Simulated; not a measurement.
Born–Oppenheimer molecular dynamics of CH2AlNO (6 atoms, charge 0, multiplicity 1). It starts from a relaxed structure.

Level of theory: RKS r2SCANh/6-31G.

* ensemble: NVT, Langevin thermostat
* time step: 1 fs
* steps asked: 150
* set temperature: 500 K
* friction: 0.005 /fs
* seed: 130211

Frames 2 fs apart, positions in Å, forces in eV/Å.

Velocities at 80.0 fs (Å/ps):

```
N 3.09 1.68 8.53
C -3.23 3.80 6.07
O -4.49 12.46 -3.67
Al -2.08 -3.14 0.58
H 6.21 -21.27 1.47
H 4.83 -29.62 -18.23
```

```xyz
6
Properties=species:S:1:pos:R:3:forces:R:3 time_fs=80.0 energy_less_start_eV=0.067 T=474
N 1.209 -0.942 -0.663 1.44 -1.07 -1.38
C 0.344 -0.305 -0.073 -1.09 1.19 1.13
O 0.494 0.421 1.110 -0.86 0.06 -0.03
Al -1.322 0.569 0.584 0.75 -0.21 0.11
H 1.044 -1.381 -1.563 -0.11 -0.09 0.13
H -2.469 1.263 1.424 -0.13 0.12 0.04
6
Properties=species:S:1:pos:R:3:forces:R:3 time_fs=82.0 energy_less_start_eV=0.079 T=466
N 1.216 -0.940 -0.648 0.74 -0.97 -1.54
C 0.336 -0.297 -0.058 -0.36 0.33 0.10
O 0.485 0.445 1.104 -0.67 0.22 0.29
Al -1.325 0.562 0.586 0.97 -0.43 -0.21
H 1.056 -1.421 -1.554 -0.10 0.46 1.00
H -2.471 1.204 1.390 -0.58 0.40 0.37
6
Properties=species:S:1:pos:R:3:forces:R:3 time_fs=84.0 energy_less_start_eV=0.077 T=490
N 1.223 -0.938 -0.636 -0.06 0.05 -0.19
C 0.328 -0.285 -0.041 0.72 -0.74 -1.03
O 0.475 0.472 1.100 -0.44 0.38 0.56
Al -1.326 0.556 0.588 0.73 -0.39 -0.24
H 1.066 -1.446 -1.512 -0.28 0.25 0.47
H -2.494 1.157 1.375 -0.67 0.45 0.43
6
Properties=species:S:1:pos:R:3:forces:R:3 time_fs=86.0 energy_less_start_eV=0.082 T=486
N 1.230 -0.935 -0.626 -0.51 1.23 1.44
C 0.324 -0.273 -0.026 1.48 -1.48 -1.73
O 0.463 0.499 1.098 -0.19 0.48 0.71
Al -1.327 0.546 0.588 0.06 -0.14 0.01
H 1.065 -1.462 -1.455 -0.49 -0.37 -0.62
H -2.536 1.129 1.379 -0.35 0.28 0.21
6
Properties=species:S:1:pos:R:3:forces:R:3 time_fs=88.0 energy_less_start_eV=0.066 T=511
N 1.238 -0.929 -0.613 -0.65 1.13 1.28
C 0.327 -0.266 -0.017 1.52 -1.56 -1.74
O 0.450 0.528 1.098 0.03 0.45 0.65
Al -1.328 0.537 0.586 -0.65 0.12 0.31
H 1.040 -1.491 -1.421 -0.39 -0.19 -0.39
H -2.589 1.114 1.388 0.13 0.05 -0.11
6
Properties=species:S:1:pos:R:3:forces:R:3 time_fs=90.0 energy_less_start_eV=0.063 T=566
N 1.244 -0.921 -0.595 -0.50 -0.18 -0.29
C 0.335 -0.265 -0.010 0.79 -0.98 -1.13
O 0.435 0.558 1.098 0.20 0.32 0.45
Al -1.332 0.529 0.583 -1.01 0.21 0.47
H 1.003 -1.529 -1.405 0.06 0.71 0.81
H -2.637 1.097 1.392 0.46 -0.09 -0.32
6
Properties=species:S:1:pos:R:3:forces:R:3 time_fs=92.0 energy_less_start_eV=0.070 T=569
N 1.248 -0.916 -0.576 0.16 -1.03 -1.08
C 0.346 -0.270 -0.009 -0.35 0.07 -0.06
O 0.421 0.590 1.097 0.26 0.06 0.09
Al -1.339 0.522 0.581 -0.98 0.17 0.49
H 0.978 -1.547 -1.370 0.32 0.86 0.95
H -2.670 1.076 1.388 0.59 -0.13 -0.40
6
Properties=species:S:1:pos:R:3:forces:R:3 time_fs=94.0 energy_less_start_eV=0.063 T=591
N 1.253 -0.914 -0.558 0.96 -0.68 -0.50
C 0.353 -0.275 -0.007 -1.23 1.06 0.91
O 0.407 0.622 1.097 0.27 -0.24 -0.29
Al -1.349 0.515 0.578 -0.69 0.05 0.42
H 0.966 -1.532 -1.309 0.17 -0.09 -0.18
H -2.681 1.053 1.376 0.50 -0.10 -0.37
6
Properties=species:S:1:pos:R:3:forces:R:3 time_fs=96.0 energy_less_start_eV=0.102 T=559
N 1.260 -0.913 -0.542 1.51 0.02 0.36
C 0.357 -0.276 -0.003 -1.71 1.65 1.46
O 0.394 0.656 1.096 0.27 -0.49 -0.57
Al -1.359 0.508 0.577 -0.08 -0.17 0.19
H 0.960 -1.517 -1.260 -0.10 -1.06 -1.27
H -2.670 1.016 1.346 0.10 0.06 -0.16
6
Properties=species:S:1:pos:R:3:forces:R:3 time_fs=98.0 energy_less_start_eV=0.097 T=619
N 1.269 -0.913 -0.525 0.93 -0.35 -0.19
C 0.357 -0.272 0.006 -1.58 1.55 1.33
O 0.381 0.688 1.096 0.24 -0.67 -0.74
Al -1.373 0.502 0.575 0.71 -0.43 -0.13
H 0.953 -1.538 -1.251 0.20 -0.39 -0.44
H -2.653 0.971 1.312 -0.50 0.29 0.17
6
Properties=species:S:1:pos:R:3:forces:R:3 time_fs=100.0 energy_less_start_eV=0.124 T=575
N 1.283 -0.914 -0.510 -0.24 -0.45 -0.54
C 0.353 -0.262 0.020 -0.77 0.84 0.66
O 0.370 0.719 1.093 0.22 -0.76 -0.79
Al -1.385 0.495 0.573 1.25 -0.58 -0.34
H 0.954 -1.565 -1.256 0.49 0.51 0.60
H -2.653 0.932 1.284 -0.94 0.45 0.41
6
Properties=species:S:1:pos:R:3:forces:R:3 time_fs=102.0 energy_less_start_eV=0.124 T=629
N 1.299 -0.916 -0.496 -1.25 0.53 0.27
C 0.349 -0.248 0.037 0.41 -0.17 -0.23
O 0.360 0.749 1.087 0.26 -0.77 -0.73
Al -1.395 0.488 0.573 1.02 -0.50 -0.24
H 0.979 -1.574 -1.238 0.34 0.51 0.61
H -2.687 0.914 1.269 -0.78 0.39 0.32
```

Of the whole run (150 fs, mean temperature of the second half 593 K): The mean temperature of the second half is 19 % above the set value. A run of 0.15 ps of so small a system gives no equilibrium averages. Limits of this set-up: no polarisation functions.

Time of the run: 2.6 min on 1 thread of Intel(R) Xeon(R) 6975P-C (Granite Rapids) (shared host), peak memory 0.11 GiB.
